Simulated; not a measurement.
**Ligand exchange: C2H10Si3 + BH(NH2)2 → C2H11NSi3 + BH2(NH2)**

Species: C2H10Si3 `C=C[SiH]([SiH3])[SiH3]`, singlet; BH(NH2)2, singlet; C2H11NSi3 `C=C[Si](N)([SiH3])[SiH3]`, singlet; BH2(NH2), singlet. The partners trade H for NH2: Si–H and B–NH2 bonds give way to Si–NH2 and B–H.

Shapes, held fixed at every level: PBE0-D4/def2-TZVP. Flexible molecules stand in one conformer, not always the lowest. Programs: an electronic-structure code. Electronic energies: no zero-point or thermal term.

Q: Estimate ΔE of this reaction.

A: The highest level, CCSD(T)/CBS estimate, gives ΔE = +47.7 kJ/mol; the levels span +47.7 to +54.0. The column of differences is taken from that level and isn't an error. No measured value is set beside it here. The CBS estimate extrapolates MP2 from def2-TZVPP and def2-QZVPP and adds CCSD(T) − MP2 in the triple-zeta set, cores frozen.

| level | kind | ΔE (kJ/mol) | less CCSD(T)/CBS estimate |
| --- | --- | --- | --- |
| HF/def2-TZVPP | Hartree–Fock | +54.0 | +6.3 |
| r2SCAN-D4/def2-TZVPP | meta-GGA | +52.3 | +4.6 |
| PBE0-D4/def2-TZVPP | global hybrid | +52.6 | +4.9 |
| wB97M-V/def2-TZVPP | range-separated hybrid | +48.3 | +0.6 |
| wB97X-V/def2-TZVPP | range-separated hybrid | +48.7 | +1.0 |
| B2PLYP/def2-TZVPP | double hybrid | +51.2 | +3.5 |
| CCSD(T)/def2-TZVPP | coupled cluster or CI | +48.1 | +0.4 |
| CCSD(T)/CBS estimate | coupled cluster or CI | +47.7 | 0.0 |

Time and hardware: 26 of the runs behind this (inputs of 6 to 17 atoms) needed 0.65 to 71 s of wall time each (median 3.3 s), on 2 to 3 threads of AMD EPYC 7R13 (where recorded), plus one NVIDIA H100 GPU for 12 of the runs. Some hosts and some GPUs were shared with other jobs. The program was a development build.
